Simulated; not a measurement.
Correlation energies from several functionals, in hartree. Species: Rf4+ [Rn] 5f14; Cl2+ [Ne] 3s2 3p3; Be [He] 2s2; Ru16+ [Ar] 3d10. Calculated with a radial shooting solver on a logarithmic mesh with Libxc functionals: non-relativistic Kohn-Sham, PBE, spin-polarised, spherical densities, point nucleus. Every spin shell is full or empty, so the densities are truly spherical. Functionals are evaluated on that one density, not self-consistently.

functional	Rf4+	Cl2+	Be	Ru16+
PW92	-11.044	-1.1953	-0.22437	-3.0673
VWN5	-11.087	-1.2015	-0.22511	-3.0805
PZ	-11.058	-1.1892	-0.22410	-3.0698
Chachiyo	-10.936	-1.1713	-0.21918	-3.0359
PBE	-6.6535	-0.55402	-0.085423	-1.5492
PBEsol	-7.3985	-0.65103	-0.10441	-1.7713
TPSS	-6.6501	-0.56011	-0.086894	-1.5524
SCAN	-6.7086	-0.55292	-0.083414	-1.5237
B95	-8.3555	-0.65499	-0.092817	-1.9990

Time and hardware: 4 timed runs behind this needed 0.14 to 0.47 s of wall time each, on one thread (processor not recorded).
